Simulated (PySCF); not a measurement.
Two-component Hartree-Fock for Sg⁹³⁺ (seaborgium, charge +93)

Start: [Ne] 3s2 3p1; 3p3/2 filled at m_j = +3/2. Calculated with PySCF 2.14 in an uncontracted even-tempered set (17 s from 44 bohr⁻², ratio 2.4; 15 p from 58 bohr⁻², ratio 2.4; 4 d from 190 bohr⁻², ratio 2.6; 4 f from 280 bohr⁻², ratio 2.6): generalised Hartree-Fock with the X2C-1e Hamiltonian and a Gaussian nucleus; one run each with spin-orbit coupling (SO) screened by Boettger's factors, then bare. This is a chosen level, not necessarily the ground level.

```csv
spinor shell,electrons,"ε, screened SO (eV)","ε, bare SO (eV)",weight of nominal j (bare SO),"rms radius, bare SO (bohr)"
1s1/2,2,-176043.0,-176035.9,1.000,0.0120
2s1/2,2,-42761.3,-42759.6,1.000,0.0486
2p1/2,2,-41843.4,-42025.3,1.000,0.0398
2p3/2,4,-33719.2,-33686.5,1.000,0.0511
3s1/2,2,-17148.0,-17147.7,1.000,0.119
3p3/2,1,-14616.0,-14606.6,1.000,0.129
```

| quantity | screened SO | bare SO |
| --- | --- | --- |
| E (hartree) | -27390.85627 | -27399.29396 |
| M_J | 3/2 | 3/2 |
| ⟨J²⟩ | 3.750 | 3.750 |
| ⟨L²⟩ | 2.186 | 2.195 |
| ⟨S²⟩ | 0.936 | 0.945 |

Each row is a mean over spinors that exchange with the open shell spreads, by up to 44.462 eV (3s1/2).

Breit and QED terms are absent; they matter most for the inner s and p1/2 levels.

Densities and radii are taken from the X2C orbitals without a picture-change correction, which distorts them close to the nucleus.
